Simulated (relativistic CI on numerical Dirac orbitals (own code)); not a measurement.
# Calculated levels, At⁸³⁺

These numbers are calculated, not measured: Dirac-Coulomb-Breit CI, KLI orbitals optimised for each configuration, a model potential for QED, unscaled Slater integrals (own radial code, finite nucleus).

Configuration list: 1s2, 1s 2s, 1s 2p, 1s 3s, 1s 3p, 1s 3d, 1s 4s, 1s 4p, 1s 4d, 1s 4f, 1s 5s, 1s 5p, 1s 5d, 1s 5f, 1s 5g, 1s 6s, 1s 6p, 1s 6d, 2s2. Levels of other configurations are missing.

```csv
No.,Configuration,Term,J,E (eV),%,Landé g,jj configuration (%)
1,1s2,1S,0,0,100,,closed (100)
2,1s 2s,3S,1,80169,100,1.823,1s 2s (100)
3,1s 2p,3P°,1,80306,67,1.156,1s 2p1/2 (100)
4,1s 2s,1S,0,80378,100,,1s 2s (100)
5,1s 2p,3P°,0,80383,100,,1s 2p1/2 (100)
6,1s 2p,3P°,2,83296,100,1.391,1s 2p3/2 (100)
7,1s 2p,1P°,1,83355,67,1.173,1s 2p3/2 (100)
8,1s 3s,3S,1,95967,100,1.843,1s 3s (100)
9,1s 3p,3P°,1,96003,67,1.177,1s 3p1/2 (100)
10,1s 3p,3P°,0,96023,100,,1s 3p1/2 (100)
11,1s 3s,1S,0,96023,100,,1s 3s (100)
12,1s 3p,3P°,2,96894,100,1.412,1s 3p3/2 (100)
13,1s 3d,3D,2,96904,60,1.011,1s 3d3/2 (100)
14,1s 3d,3D,1,96910,100,0.542,1s 3d3/2 (100)
15,1s 3p,1P°,1,96912,67,1.208,1s 3p3/2 (100)
16,1s 3d,3D,3,97143,100,1.268,1s 3d5/2 (100)
17,1s 3d,1D,2,97147,60,1.089,1s 3d5/2 (100)
18,1s 4s,3S,1,101348,100,1.850,1s 4s (100)
19,1s 4p,3P°,1,101362,67,1.184,1s 4p1/2 (100)
20,1s 4p,3P°,0,101370,100,,1s 4p1/2 (100)
21,1s 4s,1S,0,101370,100,,1s 4s (100)
22,1s 4p,3P°,2,101734,100,1.420,1s 4p3/2 (100)
23,1s 4d,3D,2,101738,60,1.019,1s 4d3/2 (100)
24,1s 4d,3D,1,101741,100,0.554,1s 4d3/2 (100)
25,1s 4p,1P°,1,101742,67,1.220,1s 4p3/2 (100)
26,1s 4d,3D,3,101840,100,1.276,1s 4d5/2 (100)
27,1s 4f,3F°,3,101840,57,0.990,1s 4f5/2 (100)
28,1s 4f,3F°,2,101841,100,0.699,1s 4f5/2 (100)
29,1s 4d,1D,2,101842,60,1.100,1s 4d5/2 (100)
30,1s 4f,3F°,4,101889,100,1.204,1s 4f7/2 (100)
```

Energies count from the lowest computed level; ° marks odd parity. Filled j subshells are mostly left out of the jj labels.

The mean weight of the leading LS term, summed over parents, in these 30 levels is 87 %, and that of the leading jj configuration (from the same eigenvectors) 100 %, so jj coupling describes them better and the LS labels are nominal.

At this charge energies of transitions that change n are usually good to better than 1 %, and those within a shell (Δn = 0) to a few per cent.

LS names give the leading component of a level, which can be under half, so a name can repeat, a term be missing and a line seem to break the LS rules.

Cost: a run of the calculation behind this took 1.4 s (wall time) on one thread (processor not recorded).
